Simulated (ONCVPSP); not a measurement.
thorium (Th): excitation energies, all-electron against ONCV

ONCVPSP 4.0.1 input, shortened (lines: element, Z, core and valence counts, functional; n l f; lmax; l rc ep ncon nbas qcut; lloc lpopt rc5 dvloc0; l nproj debl; icmod fcfact rcfact), PBEsol, scalar-relativistic:

```
  Th 90.00   12    6  -116133      upf
    1    0    2.00
    2    0    2.00
    2    1    6.00
    3    0    2.00
    3    1    6.00
    3    2   10.00
    4    0    2.00
    4    1    6.00
    4    2   10.00
    4    3   14.00
    5    0    2.00
    5    1    6.00
    5    2   10.00
    6    0    2.00
    6    1    6.00
    6    2    2.00
    7    0    1.00
    7    1    1.00
    3
    0    2.35    0.00    4    8    5.70
    1    2.65    0.00    3    6    5.60
    2    1.35    0.00    4    8   11.50
    3    2.55    0.22    3    6    4.30
    4    2    0.85    1.00
    0    2    3.80
    1    2    2.80
    2    2    3.10
    3    2    2.50
    3    5.25    1.10
```

In the f channel the program set the typed energies aside and used -0.189, 2.311 Ha.

Energies are relative to the spin-unpolarised reference configuration 5d10 6s2 6p6 6d2 7s1 7p1; without spin polarisation the order of configurations can differ from experiment.

```tsv
valence configuration	charge	ΔE all-electron (eV)	error AE − PS (meV)
5d10 6s2 6p6 6d2 7s0 7p0	+2	15.833	-6.0
5d10 6s2 6p6 6d2 7s0 7p1	+1	7.693	-2.3
```

Q: What are ΔE and the potential's error for 5d10 6s2 6p6 6d2 7s2 7p0?

A: ΔE = -3.301 eV all-electron; the error (AE − PS) is +0.2 meV.

Q: What are ΔE and the potential's error for 5d10 6s2 6p6 6d2 7s1 7p0?

A: ΔE = 3.630 eV all-electron; the error (AE − PS) is -1.9 meV.

Levels in the configuration 5d10 6s2 6p6 6d2 7s2 7p0:

```csv
level,all-electron (eV),pseudo (eV)
5d,-90.869,-90.861
6s,-45.956,-45.954
6p,-23.349,-23.351
6d,-3.103,-3.102
7s,-4.448,-4.447
```

Note: ghosts flagged at negative energy: s at -278.8 eV, p at -84.7 eV, f at -194.8 eV (a further GHOST(-) flag falls on a real empty level of the atom); no localised positive-energy state flagged. A true bound ghost makes a file unfit for plane-wave use.

Time and hardware: the ONCVPSP run behind this took 7.5 s (wall time) on one thread (processor not recorded).
